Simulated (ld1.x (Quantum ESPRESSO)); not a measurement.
U TM: all-electron and pseudo phase curves

```json
{
 "Element": "uranium",
 "Generator": "ld1.x (Quantum ESPRESSO) 7.5",
 "Type": "norm-conserving Troullier–Martins (Kleinman–Bylander form)",
 "Functional": "PBE",
 "Relativity": "scalar-relativistic",
 "Frozen core": "[Xe] 4f14 5d10",
 "Valence charge": "14",
 "Reference configuration": "5f3 6s2 6p6 6d1 7s1 7p0 (charge +1)",
 "Partial waves": "6s (bound): rc 2.05 bohr; 6p (bound): rc 1.65 bohr; 6d (bound): rc 3.50 bohr; 5f (bound): rc 1.65 bohr",
 "Local potential": "all-electron potential smoothed inside 3.35 bohr (lloc = -2)",
 "Core correction": "a·sin(br)/r model core, default radius (core density twice the valence density)"
}
```

Occupied shells without a wave of their own: 7s. They enter only through the test configuration that unscreens the potential, and ld1.x also counts them in the model core charge.

The phase is arctan(r·u′/u) with u = r·R(r), unwrapped; energies in Ry, scanned from -6 to 5 Ry. A pole is an energy at which the radial function vanishes at the test radius. The pseudo phase is shifted by a multiple of π to meet the all-electron one at the reference energy, and phase errors are pseudo minus all-electron; the curves can meet again beyond the range given. Levels narrower than the energy grid can be missing from the lists of poles.

```
channel  radius (bohr)  reference energy (Ry)  poles, all-electron      poles, pseudo  unbroken range about the reference energy with phases within 0.05 rad  phase error 1 Ry above the reference energy (rad)
      s           3.80                  -3.96    -3.96, 0.32, 4.96  -3.96, 0.54, 4.01                                                             below -1.2                                             +0.001
      p           3.80                  -2.15          -2.11, 1.43        -2.11, 1.68                                                             below -0.6                                             +0.008
      d           3.80                  -0.58          -0.22, 3.21        -0.21, 3.38                                                              below 0.9                                             +0.008
      f           3.80                  -0.69          -0.66, 1.89        -0.66, 2.46                                                              below 0.1                                             +0.147
```

The potential misses its own reference levels by up to 0.8 eV. ld1.x takes every shell without a wave as core, so the model core holds the 7s electrons as well and exchange and correlation see them twice. This cancels in the reference configuration, but the file is broken for other ones, and its errors say nothing about a proper core correction.

Phases in the f channel:

```tsv
E (Ry)	all-electron	pseudo
-6.00	1.463	1.463
-5.48	1.458	1.458
-4.96	1.452	1.452
-4.44	1.445	1.445
-3.92	1.437	1.437
-3.40	1.427	1.427
-2.88	1.414	1.414
-2.36	1.397	1.397
-1.84	1.372	1.373
-1.32	1.331	1.333
-0.80	1.134	1.142
-0.28	-1.896	-1.880
0.24	-2.246	-2.141
0.76	-3.938	-3.386
1.28	-4.544	-4.396
1.80	-4.696	-4.605
2.32	-4.789	-4.695
2.84	-4.902	-4.756
3.36	-5.245	-4.816
3.88	-7.216	-4.904
4.40	-7.661	-5.125
4.92	-7.767	-6.560
```

The run behind this took 3.2 s of wall time on one thread (processor not recorded).
